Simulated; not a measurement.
`C=[CH][GeH]1[CH2][CH2]1` at its PBE0-D4/def2-TZVP geometry, where that method's forces vanish. Charge 0, multiplicity 1.

```xyz
13

C     1.2635    1.7607   -0.6387
C     1.5332    0.7627    0.1947
Ge    0.4773   -0.8413    0.3139
C    -1.2225   -0.9067   -0.6188
C    -1.3767   -0.6983    0.8869
H     0.4384    1.7175   -1.3433
H     1.8599    2.6687   -0.6523
H     2.3807    0.8538    0.8700
H     1.2079   -2.1501    0.5962
H    -1.5453   -1.8623   -1.0172
H    -1.4907   -0.0723   -1.2587
H    -1.8109   -1.5127    1.4565
H    -1.7147    0.2803    1.2108
```

(1) What forces (eV/Å) does r2SCAN-D4/def2-TZVPP give on these atoms? (An estimate is asked.)

## Answers

(1) The calculation gave: 
```
C1  -0.046  0.177 -0.137
C2   0.024 -0.150  0.119
Ge3  0.183 -0.043  0.020
C4  -0.077 -0.016 -0.119
C5  -0.120  0.014  0.096
H6   0.009  0.001  0.006
H7  -0.008 -0.004  0.001
H8   0.005 -0.015  0.001
H9  -0.045  0.038 -0.001
H10  0.016  0.011  0.011
H11  0.019 -0.008  0.015
H12  0.020  0.008 -0.006
H13  0.020 -0.011 -0.005
```

Wall-clock times of runs on this molecule (13 atoms): PBE0-D4/def2-TZVPP single point, 2.3 s; r2SCAN-D4/def2-TZVPP single point, 2.5 s; PBE0-D4/def2-TZVP relaxation, 25 s. They ran on one NVIDIA H100 GPU, with 2 threads of AMD EPYC 7R13. The hosts and some GPUs were shared, so the times are rough. The program was a development build.
